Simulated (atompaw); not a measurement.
**PBEsol PAW (atompaw) dataset for K, scalar-relativistic all-electron reference.**

The input file (atompaw 4.2.0.5):

```
K 19
GGA-PBESOL scalarrelativistic loggrid 1500 logderivrange -4 5 226
4 4 3 0 0 0
4 0 0.5
4 1 0
3 2 0
0 0 0
c
c
c
v
c
v
v
v
2
3.00 2.75 2.60 2.75
y
1.95
n
n
y
1.05
n
custom rrkj vanderbiltortho besselshape
3 0 ultrasoft
3.00
3.00
2.05
3.00
3.00
3.00
PWSCFOUT
UPFDX 0.0125d0 UPFXMIN -7.d0 UPFZMESH 19.d0
END
```

Command:

```bash
atompaw < K.input > K.log
```

The program printed (summary file):

```
Completed calculations for K (AE)

 Exchange-correlation type: GGA, Perdew-Burke-Ernzerhof modified (PBEsol)

 Radial integration grid is logarithmic
 r0 =   4.2633078E-04 h =   8.1002849E-03   n =      1500 rmax =   8.0000000E+01

 Scalar relativistic calculation

 AEatom converged in  40 iterations
   nz     =  19.00
   delta  =       6.286748199372E-12

 All Electron Orbital energies:
  n  l      occupancy      energy
  1  0      2.0000000E+00 -2.5871888E+02
  2  0      2.0000000E+00 -2.6142849E+01
  3  0      2.0000000E+00 -2.7986665E+00
  4  0      5.0000000E-01 -3.0859911E-01
  2  1      6.0000000E+00 -2.0780360E+01
  3  1      6.0000000E+00 -1.5872489E+00
  4  1      0.0000000E+00 -1.7176874E-01
  3  2      0.0000000E+00 -1.0906017E-01

 Total energy
   Total                    :    -1202.45017136048659

 ---
 Completed calculations for K (SC)

 Exchange-correlation type: GGA, Perdew-Burke-Ernzerhof modified (PBEsol)

 Radial integration grid is logarithmic
 r0 =   4.2633078E-04 h =   8.1002849E-03   n =      1500 rmax =   8.0000000E+01

 Scalar relativistic calculation

 SCatom converged in   3 iterations
   nz     =  19.00
   delta  =       1.613421928770E-17

 Valence Electron Orbital energies:
  n  l      occupancy      energy
   4  0      5.0000000E-01 -3.0859911E-01
   3  1      6.0000000E+00 -1.5872489E+00
   4  1      0.0000000E+00 -1.7176875E-01
   3  2      0.0000000E+00 -1.0906018E-01

 Total energy
   Total                    :    -1202.45017136008778
   Valence                  :      -89.61682719723687

 PAW parameters:
       lmax =            2
         rc =    3.0079984060674043
        irc =         1095
   rc_shape =    2.7515338895680177
    rc_vloc =    2.5998337502333788
    rc_core =    2.7515338895680177
   Vloc: Non norm-conserving form with l= 3;e=   0.0000E+00
   Projector type: RRKJ pseudization + Vanderbilt ortho.
   Bessel compensation charge shape zeroed at   2.7515E+00

 Number of basis functions     6
 No.   n  nodes  l      Energy         Cp coeff         Occ
  1    4    3    0   -0.3085991E+00  0.7059225E+02  0.5000000E+00
  2  999    4    0    0.1950000E+01  0.2424024E-01  0.0000000E+00
  3    3    1    1   -0.1587249E+01 -0.8426848E+00  0.6000000E+01
  4    4    2    1   -0.1717687E+00  0.4963693E+02  0.0000000E+00
  5    3    0    2   -0.1090602E+00 -0.1451675E+02  0.0000000E+00
  6  999    1    2    0.1050000E+01 -0.1359048E+00  0.0000000E+00

 Eigenvalues of overlap operator (in the basis of projectors):
    1        5.25322400E-03
    2        9.10331455E-02
    3        6.86245102E-01
    4        2.40164120E+01
    5        1.90242638E+02
    6        1.03337239E+03

 Orbital leakage outside PAW augmentation regions
   orb  is_core?  %out_of_sphere
   1 0    T           0.00
   2 0    T           0.00
   3 0    T           0.45
   4 0    F          83.64
   2 1    T           0.00
   3 1    F           1.95
   4 1    F          94.84
   3 2    F          70.61

 Summary of PAW energies
   Total valence energy     :    -89.61682634707299
   Smooth energy            :      9.23931596926270
   One center               :    -98.85614231633569
   Smooth kinetic           :     13.32679954955977
   Vloc energy              :     -1.03776351790738
   Smooth exch-corr         :     -4.81138607531010
   One-center xc            :    -60.14519400635305
```

The run took about 7 s on one core of a shared server CPU.
